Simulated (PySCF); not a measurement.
# Configurations of CfH

Unrestricted PBE0; basis Cf cc-pVDZ-X2C, H cc-pVDZ-DK; spin-free X2C with a Gaussian nucleus; PySCF 2.14. The search starts from ions with several 5f fillings and holds each by maximum overlap.

The lowest solution has 2Ms+1 = 6, about 9.9 5f electrons, near 2.05 Å.

The lowest solution of each spin and filling, followed along the bond (rough minima from three points):

| 2Ms+1 | 5f population | ⟨S²⟩ at the start | R at minimum (Å) | Te (eV) |
| --- | --- | --- | --- | --- |
| 6 | 9.86 | 8.76 | 2.05 | 0.00 |
| 4 | 10.01 | 4.71 | 2.08 | 0.23 |
| 6 | 9.00 | 8.76 | 1.99 | 1.38 |
| 8 | 9.08 | 15.75 | 1.98 | 2.11 |

Solutions at the starting distance of 1.860 Å, counted from the lowest; the search is not exhaustive:

```json
{"2Ms+1": "6", "5f population": "9.86", "E (eV)": "0.00", "⟨S²⟩": "8.76", "⟨Lz²⟩": "11.8", "μ (D)": "-2.30"}
{"2Ms+1": "6", "5f population": "9.86", "E (eV)": "0.02", "⟨S²⟩": "8.76", "⟨Lz²⟩": "12.5", "μ (D)": "-2.29"}
{"2Ms+1": "6", "5f population": "10.01", "E (eV)": "0.17", "⟨S²⟩": "8.75", "⟨Lz²⟩": "9.0", "μ (D)": "-2.64"}
{"2Ms+1": "4", "5f population": "10.01", "E (eV)": "0.26", "⟨S²⟩": "4.71", "⟨Lz²⟩": "9.0", "μ (D)": "-2.27"}
{"2Ms+1": "4", "5f population": "9.96", "E (eV)": "0.27", "⟨S²⟩": "4.76", "⟨Lz²⟩": "11.8", "μ (D)": "-2.31"}
{"2Ms+1": "6", "5f population": "9.50", "E (eV)": "0.92", "⟨S²⟩": "8.76", "⟨Lz²⟩": "11.1", "μ (D)": "-1.89"}
{"2Ms+1": "6", "5f population": "9.00", "E (eV)": "1.33", "⟨S²⟩": "8.76", "⟨Lz²⟩": "9.0", "μ (D)": "-1.71"}
{"2Ms+1": "6", "5f population": "9.89", "E (eV)": "1.97", "⟨S²⟩": "8.81", "⟨Lz²⟩": "12.9", "μ (D)": "-0.53"}
{"2Ms+1": "6", "5f population": "9.87", "E (eV)": "1.99", "⟨S²⟩": "8.82", "⟨Lz²⟩": "13.2", "μ (D)": "-0.48"}
{"2Ms+1": "8", "5f population": "9.08", "E (eV)": "2.04", "⟨S²⟩": "15.75", "⟨Lz²⟩": "11.0", "μ (D)": "-1.39"}
{"2Ms+1": "8", "5f population": "9.07", "E (eV)": "2.14", "⟨S²⟩": "15.75", "⟨Lz²⟩": "14.0", "μ (D)": "-2.62"}
{"2Ms+1": "8", "5f population": "9.07", "E (eV)": "2.14", "⟨S²⟩": "15.75", "⟨Lz²⟩": "14.0", "μ (D)": "-2.52"}
{"2Ms+1": "4", "5f population": "10.01", "E (eV)": "2.25", "⟨S²⟩": "4.76", "⟨Lz²⟩": "10.0", "μ (D)": "-0.67"}
```

Partly filled real f orbitals mix terms, so no term symbols are given. A population far from a whole number shows f orbitals mixing with d and ligand orbitals, not a clean configuration. A positive dipole means Cf(−)H(+).

These are scalar-relativistic numbers at best; spin–orbit coupling would shift them, the dissociation energy most. Counting both spins, an empty level lies below a filled one in some of these solutions, because spin and occupation are held. The state is the lowest single determinant that the PBE0 search found; with open d or f shells the true ground state can be another one.

Timing: the PySCF run behind this (2 atoms in its input) took 6.1 min of wall time on 2 threads of Arm Neoverse V2. The host was shared with other jobs, which can slow a run.
